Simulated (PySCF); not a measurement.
octasulfur (S8), singlet, at a GFN2-xTB geometry. The ring is in a less symmetric conformer, not the crown of the ground state.

The PySCF input:
```python
from pyscf import gto, scf, dft

mol = gto.Mole()
mol.atom = '''
    S     1.75411790   -1.78962887    0.07332880
    S     1.52958456   -0.06385551    1.13564303
    S     1.91565693    1.61650911    0.04727578
    S     0.12771566    2.07563782   -0.95606029
    S    -1.36295301    1.78306853    0.41879447
    S    -2.36887737    0.11051203   -0.23977795
    S    -1.52527058   -1.63948521    0.44497305
    S    -0.06997411   -2.09275791   -0.92417688
'''
mol.basis = 'sto-3g'
mol.verbose = 3
mol.build()

mf = dft.RKS(mol)
mf.xc = 'mn15'
mf.kernel()
mf.analyze()
```

Q: What does this run give for the nuclear repulsion energy, HOMO energy, HOMO-LUMO gap, number of basis functions?

A: 
| Item | Value |
|---|---|
| nuclear repulsion energy | 1236.8223 Eh |
| HOMO energy | -3.99 eV |
| HOMO-LUMO gap | 6.93 eV |
| number of basis functions | 72 |
